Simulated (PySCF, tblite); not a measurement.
Isomers of [C6H12P]+ (charge +1). Computed values, GFN2-xTB/tblite, gas phase, harmonic and unscaled. The method is semi-empirical: single wavenumbers can be off by several per cent or more. Modes of hydrogen on phosphorus can be 10 to 20 % off. One conformer each.

Electronic energies: PBE0/pcSseg-1 single points on the GFN2-xTB geometries (PySCF, gas phase).

```tsv
SMILES	electronic energy, lowest = 0 (kcal/mol)
CCC1=C[P+]1(C)C	41.4
C=C[C@H]1C[P@@H+](C)C1	36.7
C=C(C)[PH2+]C1CC1	49.3
C=C(C)[P@@H+]1C[C@@H]1C	50.2
CC#C[PH2+]CCC	56.1
CC1=C[P@H+](C)CC1	6.1
CC[P@@+]1(C)C=C1C	40.9
C[P+]1(C)C=CCC1	0.0
```

Problem. How do GFN2-xTB zero-point energies change the relative energies?

Solution. 
```tsv
SMILES	ZPE (kcal/mol)	of it from modes above 1550 cm⁻¹	electronic (kcal/mol)	with ZPE, lowest = 0 (kcal/mol)	lowest mode (cm⁻¹)	rings
C[P+]1(C)C=CCC1	100.7	54.0	0.0	0.0	39	1
CC1=C[P@H+](C)CC1	100.3	53.0	6.1	5.8	73	1
C=C[C@H]1C[P@@H+](C)C1	99.6	53.4	36.7	35.6	31	1
CC[P@@+]1(C)C=C1C	99.3	54.2	40.9	39.6	52	1
CCC1=C[P+]1(C)C	99.3	54.2	41.4	40.1	39	1
C=C(C)[PH2+]C1CC1	99.0	53.1	49.3	47.6	44	1
C=C(C)[P@@H+]1C[C@@H]1C	99.2	53.7	50.2	48.8	17	1
CC#C[PH2+]CCC	98.7	53.0	56.1	54.2	24	0
```

The zero-point energies span 2.0 kcal/mol, from `CC#C[PH2+]CCC` to `C[P+]1(C)C=CCC1`. The order is unchanged.

Problem. And how do the electronic energies of GFN2-xTB itself compare?

Solution. `C[P+]1(C)C=CCC1` 0.0; `CC1=C[P@H+](C)CC1` 0.3; `C=C[C@H]1C[P@@H+](C)C1` 29.8; `CC[P@@+]1(C)C=C1C` 50.3; `CCC1=C[P+]1(C)C` 49.9; `C=C(C)[PH2+]C1CC1` 36.7; `C=C(C)[P@@H+]1C[C@@H]1C` 45.6; `CC#C[PH2+]CCC` 36.9 kcal/mol, lowest = 0. Against the energies above, taken from the same isomer `C[P+]1(C)C=CCC1`, the largest difference is 19.2 kcal/mol.

Problem. What do entropy and thermal enthalpy add at 298.15 K and 1 bar (rigid rotor, harmonic oscillator, one conformer each)?

Solution. 
```csv
SMILES,point group,symmetry number,S (cal/(mol K)),H − H(0) (kcal/mol),ZPE + H − H(0) − TS (kcal/mol)
C[P+]1(C)C=CCC1,C1,1,92.3,6.29,79.4
CC1=C[P@H+](C)CC1,C1,1,91.2,6.17,79.3
CC[P@@+]1(C)C=C1C,C1,1,100.5,7.26,76.6
CCC1=C[P+]1(C)C,C1,1,100.2,7.19,76.6
C=C(C)[PH2+]C1CC1,C1,1,95.9,6.52,76.9
```

Not tabulated: `C=C[C@H]1C[P@@H+](C)C1` (point group not settled); `C=C(C)[P@@H+]1C[C@@H]1C` (lowest mode only 16 cm⁻¹); `CC#C[PH2+]CCC` (lowest mode only 24 cm⁻¹).

Wall time of the runs with 19 atoms in the input, where recorded: PBE0/pcSseg-1 NMR shielding in PySCF (8 runs), 25 to 78 s each. They ran on one thread of various Arm Neoverse processors (where recorded). Some hosts were shared with other jobs.
